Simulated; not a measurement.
Reactions of CH₆GeS (`S[CH2][GeH3]`).

Program: an electronic-structure code. Geometries: PBE0-D4/def2-TZVP. ΔE: electronic, gas phase. CCSD(T)/CBS is the MP2 limit (def2-TZVPP, def2-QZVPP) plus CCSD(T) − MP2 in def2-TZVPP, frozen cores. This one scheme is used for every species. Elements past krypton have def2 core potentials. For Ge, In outer-core shells are correlated without core-valence functions, which leaves a few kJ/mol of doubt a bond. Scalar relativity is left out up to krypton. Each species was taken in one conformer, which may not be the lowest.

```
                                                                              reaction  HF/CBS(def2) (kcal/mol)  CCSD/CBS(def2) (kcal/mol)  CCSD(T)/CBS(def2) (kcal/mol)
                     `S[CH2][GeH3]` + `CC[N](C)[InH2]` → `C[N]([GeH3])[InH2]` + `CCCS`                    -14.6                      -12.2                         -11.9
                                 `S[CH2][GeH3]` + `C1=NC1` → `[GeH3][CH]1C=N1` + CH₃SH                      1.1                        1.4                           1.3
                                        `S[CH2][GeH3]` + `NBS` → `NB[S][GeH3]` + CH₃SH                    -16.7                      -14.2                         -14.2
`S[CH2][GeH3]` + `[GeH3][SiH2][GeH2][GeH3]` → `[GeH3][GeH2][SiH2][GeH2][GeH3]` + CH₃SH                    -11.7                      -13.4                         -13.5
                                           `S[CH2][GeH3]` + H₂O → `O[CH2][GeH3]` + H₂S                      9.4                       13.4                          14.0
                                       `S[CH2][GeH3]` + `C=N` → `C=N[CH2][GeH3]` + H₂S                      0.5                        0.8                           0.7
                                         `S[CH2][GeH3]` + `N=CBO` → `OB/C=N/CS` + GeH₄                      6.7                       10.2                          10.2
                                               `S[CH2][GeH3]` + `OBF` → `FBOCS` + GeH₄                     13.1                       17.2                          17.3
                          `S[CH2][GeH3]` + `F[SiH](F)S` → `F[SiH](F)[S][GeH3]` + CH₃SH                    -18.8                      -16.3                         -16.3
                            `S[CH2][GeH3]` + `OC(F)(F)F` → `FC(F)(F)[O][GeH3]` + CH₃SH                    -16.8                      -11.6                         -11.2
```

Largest T1 diagnostic: 0.016, for `CC[N](C)[InH2]`.

Wall-clock times of runs on species here (3 to 17 atoms): PBE0-D4/def2-TZVPP single point (25 runs), 0.2 to 6 s each on 2 to 8 threads, plus one NVIDIA H100 GPU for 3 of the runs; MP2/def2-QZVPP single point (19 runs), 4.9 to 49 s each on 2 to 8 threads, plus one NVIDIA H100 GPU for 3 of the runs; CCSD(T)/def2-QZVPP single point (6 runs), 1.4 to 80 s each on 2 to 4 threads; PBE0-D4/def2-TZVP vibrational analysis (20 runs), 0.8 s to 5.4 min each on 2 to 8 threads, plus one NVIDIA H100 GPU for 2 of the runs. They ran on various AMD EPYC, Arm Neoverse and Intel Xeon processors (where recorded). Some hosts and some GPUs were shared, and the program was a development build.
